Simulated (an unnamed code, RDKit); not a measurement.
Molecule: C$_{2}$H$_{10}$OSi$_{2}$ (charge 0, singlet). SMILES: C[SiH2]O[SiH2]C

Atoms: C1, Si2, O3, Si4, C5, H6, H7, H8, H9, H10, H11, H12, H13, H14, H15. Bonds: C1-Si2, C1-H6, C1-H7, C1-H8, Si2-O3, Si2-H9, Si2-H10, O3-Si4, Si4-C5, Si4-H11, Si4-H12, C5-H13, C5-H14, C5-H15.

Optimised bond lengths (Å) and angles (degrees) at several levels: MMFF94 with RDKit; SVWN5/def2-TZVP with the unnamed code; PBE/def2-TZVP with the unnamed code; PBE0/def2-TZVP with the unnamed code; wB97X-V/def2-TZVP with the unnamed code.

```
coordinate  MMFF94  SVWN5/def2-TZVP  PBE/def2-TZVP  PBE0/def2-TZVP  wB97X-V/def2-TZVP
----------  ------  ---------------  -------------  --------------  -----------------
C1-Si2       1.848            1.844          1.869           1.858              1.861
C1-H6        1.094            1.101          1.099           1.092              1.094
C1-H7        1.094            1.102          1.101           1.093              1.095
Si2-O3       1.657            1.639          1.657           1.639              1.642
Si2-H9       1.483            1.500          1.500           1.490              1.488
O3-Si4       1.657            1.639          1.657           1.639              1.642
Si4-C5       1.848            1.844          1.869           1.858              1.861
Si2-C1-H6    111.2            110.9          111.0           111.0              110.9
Si2-C1-H7    111.1            110.4          110.2           110.2              110.5
H6-C1-H7     107.7            108.2          108.1           108.1              108.1
H6-C1-H8     107.8            108.4          108.3           108.3              108.3
C1-Si2-O3    112.9            108.7          108.9           109.2              109.0
```
